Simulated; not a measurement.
Values are calculated unless marked as measured or tabulated.
Ti, configuration [Ar] 3d4 (not the ground configuration).

Code: a radial shooting solver on a logarithmic mesh with Libxc functionals. Model: Dirac Kohn-Sham, PBE, spin-unpolarised, spherical densities, finite nucleus; open shells are shared between the two j in proportion to 2j + 1; Fermi nuclear charge, rms radius 3.5921 fm.

Energy parts (eV):
| part | energy |
|---|---|
| total | -23223.547 |
| kinetic | 23449.147 |
| electron-nucleus | -55340.420 |
| Hartree | 9814.257 |
| exchange-correlation | -1146.530 |

Orbitals (lengths in bohr, moments of r in powers of bohr):
1s1/2: occ. 2; eigenvalue (eV) -4863.547; <r^4> 0.0001092
2s1/2: occ. 2; eigenvalue (eV) -531.3806; <r^4> 0.02745
2p1/2: occ. 2; eigenvalue (eV) -442.6520; <r^4> 0.02168
2p3/2: occ. 4; eigenvalue (eV) -436.8735; <r^4> 0.02238
3s1/2: occ. 2; eigenvalue (eV) -57.7875; <r^4> 2.346
3p1/2: occ. 2; eigenvalue (eV) -34.6849; <r^4> 3.694
3p3/2: occ. 4; eigenvalue (eV) -34.0485; <r^4> 3.817
3d3/2: occ. 1.6; eigenvalue (eV) -1.0437; <r^4> 370.9
3d5/2: occ. 2.4; eigenvalue (eV) -1.0129; <r^4> 392.6

The highest occupied level is 3d5/2 at -1.013 eV. Summed over all electrons, <r^2> = 48.88 bohr^2, which gives a Langevin (diamagnetic) susceptibility term of -38.7 x 10^-6 cm^3/mol. The electron density at the nucleus is 8491 e/bohr^3. The density falls to 0.001 e/bohr^3 at r = 4.48 bohr.

Run time: the run behind this took 0.19 s of wall time on one thread (processor not recorded).
